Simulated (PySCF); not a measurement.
In(H)2(Cl)(OMe2) (C2H8ClInO), SMILES COC.[Cl][InH2] (of its parts, which are bonded in the computed structure), neutral, multiplicity 1.

The structure is a stationary point at PBE-D3(BJ)/def2-SVP. The def2 effective core potentials stand for the cores of In; spin–orbit coupling is left out.

These are PBE/def2-TZVP (PySCF) values and carry that method's errors.

Symmetry labels are those of the subgroup Cs that the program uses (full group Cs).

**Question.** List the valence orbital energies around the gap with their symmetry. (Estimate from the structure and the level; the computed values follow.)

**Answer.** 
| orbital | symmetry | energy (eV) |
|---|---|---|
| HOMO−7 | A' | -10.21 |
| HOMO−6 | A" | -9.88 |
| HOMO−5 | A' | -8.91 |
| HOMO−4 | A" | -7.46 |
| HOMO−3 | A' | -7.39 |
| HOMO−2 | A' | -7.22 |
| HOMO−1 | A' | -6.68 |
| HOMO | A" | -6.36 |
| LUMO | A' | -1.33 |
| LUMO+1 | A' | -0.90 |
| LUMO+2 | A' | -0.16 |
| LUMO+3 | A' | 0.43 |
